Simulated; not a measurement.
Reactions of ClFH₂Si (`F[SiH2]Cl`).

Calculated with an electronic-structure code (gas phase, PBE0-D4/def2-TZVP geometries, no zero-point term in ΔE). CCSD(T)/CBS is the MP2 limit (def2-TZVPP, def2-QZVPP) plus CCSD(T) − MP2 in def2-TZVPP, frozen cores. Small cases extrapolate CCSD(T) itself. Functionals use def2-TZVPP. Open shells (•) are unrestricted, without spin–orbit coupling. Spin–orbit coupling would lower the free atoms: a little for Cl. One conformer a species, not always the lowest.

| reaction | B2PLYP (eV) | CCSD(T)/CBS(def2) (eV) |
| --- | --- | --- |
| `F[SiH2]Cl` + `O[SiH](O)F` → `O[SiH](F)O[SiH2]F` + HCl | -0.25 | -0.26 |
| `F[SiH2]Cl` + `F[SiH2]C#C[SiH2]Cl` → `F[SiH](Cl)C#C[SiH2]Cl` + `F[SiH3]` | 0.02 | 0.02 |
| `F[SiH2]Cl` + `O[SiH2]F` → `O[SiH](F)[SiH2]F` + HCl | 1.36 | 1.33 |
| `F[SiH2]Cl` + `CNC(C)C` → `CC(C)N(C)[SiH2]Cl` + H–F | 0.86 | 0.72 |
| `F[SiH2]Cl` + H₂ → `[SiH3]Cl` + H–F | 1.27 | 1.25 |
| `F[SiH2]Cl` + `[OH]`• → `F[SiH]Cl`• + H₂O | -1.12 | -1.14 |
| `F[SiH2]Cl` + H₂ → `F[SiH3]` + HCl | 0.86 | 0.91 |
| `F[SiH2]Cl` → Cl• + `F[SiH2]`• | 4.91 | 5.13 |
| `F[SiH2]Cl` → H• + `F[SiH]Cl`• | 4.20 | 4.32 |
| `F[SiH2]Cl` + `O[SiH2][SiH3]` → `F[SiH2]O[SiH2][SiH3]` + HCl | -0.27 | -0.30 |

Largest T1 diagnostic: 0.014, for `F[SiH2]`•.

Extrapolated directly: `F[SiH2]Cl` + H₂ → `[SiH3]Cl` + H–F; `F[SiH2]Cl` + `[OH]`• → `F[SiH]Cl`• + H₂O; `F[SiH2]Cl` + H₂ → `F[SiH3]` + HCl; `F[SiH2]Cl` → Cl• + `F[SiH2]`•; `F[SiH2]Cl` → H• + `F[SiH]Cl`•.

Wall-clock times of runs on species here: PBE0-D4/def2-TZVP vibrational analysis (18 runs), 0.15 s to 4 min each. They ran on 2 to 4 threads of various AMD EPYC, Arm Neoverse and Intel Xeon processors (where recorded), plus one NVIDIA H100 GPU for one of the runs. Some shared hosts and GPUs; development build.
